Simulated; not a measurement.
cis-Fe(SiCl3)2(CO)4 (FeSi₂C₄Cl₆O₄), 17 atoms. Hardware: 2 threads of AMD EPYC 7R13 on a shared host and a share (18 GiB) of an NVIDIA H100 80GB HBM3.

Correlated methods freeze 53 core orbitals; core or outer-core shells of Fe are correlated, in sets that lack core-valence functions. Single mean-field runs in def2-TZVP are fitted with def2-universal-jkfit.

(1) How many basis functions does each of these runs have, and roughly what does it cost? CCSD(T)/def2-SVP, charge 0 singlet, energy, from earlier orbitals; PBE-D4/def2-SVP, charge 0 singlet, relaxation, 6 steps; PBE0-D4/def2-SVP, charge 0 singlet, energy, from earlier orbitals; HF/def2-TZVP, charge 0 singlet, energy, from earlier orbitals; MP2/def2-TZVP, charge 0 singlet, energy, from earlier orbitals; PBE-D4/def2-SVP, charge 0 singlet, energy, from earlier orbitals; PBE0-D4/def2-TZVP, charge 0 singlet, energy, from earlier orbitals; PBE-D4/def2-TZVP, charge 0 singlet, energy and forces, from earlier orbitals; r2SCAN-D4/def2-TZVP, charge 0 singlet, energy, from earlier orbitals.

Answers

(1) Other jobs shared the machine, so times can vary by a factor of up to 3.

| run | functions | fitting or Cholesky vectors | wall time | peak host memory (GiB) |
| --- | --- | --- | --- | --- |
| PBE-D4/def2-SVP, charge 0 singlet, energy, from earlier orbitals | 287 | 3146 | 2.2 s | 0.92 |
| HF/def2-TZVP, charge 0 singlet, energy, from earlier orbitals | 589 | 1896 | 2.6 s | 0.92 |
| PBE0-D4/def2-TZVP, charge 0 singlet, energy, from earlier orbitals | 589 | 1896 | 3.2 s | 0.97 |
| PBE0-D4/def2-SVP, charge 0 singlet, energy, from earlier orbitals | 287 | 2719 | 3.5 s | 0.9 |
| PBE-D4/def2-TZVP, charge 0 singlet, energy and forces, from earlier orbitals | 589 | 1896 | 3.5 s | 1 |
| r2SCAN-D4/def2-TZVP, charge 0 singlet, energy, from earlier orbitals | 589 | 1896 | 3.7 s | 1 |
| MP2/def2-TZVP, charge 0 singlet, energy, from earlier orbitals | 589 | 3783 | 6.5 s | 1.1 |
| PBE-D4/def2-SVP, charge 0 singlet, relaxation, 6 steps | 287 | 3146 | 14 s | 0.93 |
| CCSD(T)/def2-SVP, charge 0 singlet, energy, from earlier orbitals | 287 | 2719 | 25 s | 1.9 |
